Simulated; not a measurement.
Sb(Me)2(TeH) (C2H7SbTe), SMILES [Sb]([CH3])([TeH])[CH3].

Geometry: PBE0-D3(BJ)/def2-SVP. The structure was generated by enumeration; whether it is a known compound was not checked. The def2 effective core potentials stand for the cores of Sb, Te; spin–orbit coupling is left out.

Two levels are set side by side: PBE/def2-SVPD and PBE0/def2-SVPD. Energy differences of separate SCF runs at the same geometry; the states with an electron removed or added have multiplicity 2 and 2. Differences are taken from unrounded values.

```json
[
 {"quantity": "vertical ionisation energy (eV)", "PBE0": "8.06", "PBE": "7.97", "PBE minus PBE0": "-0.09"},
 {"quantity": "vertical singlet–triplet gap (eV)", "PBE0": "3.35", "PBE": "3.25", "PBE minus PBE0": "-0.10"}
]
```
